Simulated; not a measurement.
The numbers below are computed, except where a source is named.
Correlation energies from several functionals, in hartree. Species: Rg [Rn] 5f14 6d10 7s1; Pb4+ [Xe] 4f14 5d10. Code: a radial shooting solver on a logarithmic mesh with Libxc functionals. Model: non-relativistic Kohn-Sham, LDA (Slater exchange, Perdew-Wang correlation), spin-polarised, spherical densities, point nucleus. Every spin shell is full or empty, so the densities are truly spherical. Functionals are evaluated on that one density, not self-consistently.

functional       Rg     Pb4+
PW92        -12.087  -8.3676
PZ          -12.103  -8.3748
Wigner      -6.0215  -4.2571
PBE         -7.3482  -4.9258
LYP         -6.1987  -4.3245
P86         -8.2103  -5.5243
AM05        -11.469  -7.8950
OP (B88)    -6.1185  -4.2623

Timing: of two timed runs behind this, the shorter took 0.19 s of wall time and the longer 0.25 s, on one thread (processor not recorded).
